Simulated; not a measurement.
Worked example: C2H5F + BH(CH3)I → C2H4FI + BH2(CH3)

Gas-phase species: C2H5F `CCF`, singlet; BH(CH3)I, singlet; C2H4FI `CC(F)I`, singlet; BH2(CH3), singlet. The partners trade H for I: C–H and B–I bonds give way to C–I and B–H.

Shapes, held fixed at every level: PBE0-D4/def2-TZVP. Programs: an electronic-structure code. The zero-point and thermal change to 298 K, harmonic and unscaled (PBE0-D4/def2-TZVP), is -8.2 kJ/mol.

At CCSD(T)/def2-TZVPP; 1 Eh = 2625.50 kJ/mol:

```
 species  energy (Eh)
   C2H5F  -178.810117
BH(CH3)I  -362.386138
  C2H4FI  -475.350074
BH2(CH3)   -65.797563
```

Task: Work out ΔH(298 K) of the reaction at this level.

Result: 
1. Products less reactants: (-475.350074) + (-65.797563) − [(-178.810117) + (-362.386138)] = 0.048618 Eh = +127.6 kJ/mol.
2. With the thermal change: +127.6 + (-8.2) = +119.4 kJ/mol.

Other levels give +116.6 (r2SCAN-D4/def2-TZVPP) to +134.9 kJ/mol (HF/def2-SVP). No measured value is set beside it here. For atoms past krypton def2 sets carry core potentials with scalar relativity. Outer-core shells of I are correlated, in sets that cover them unevenly.

Run times: 20 timed runs behind this (inputs of 7 to 8 atoms) took 0.81 s to 3.1 min of wall time each (median 5.7 s), on 2 threads (processor not recorded). The program was a development build.
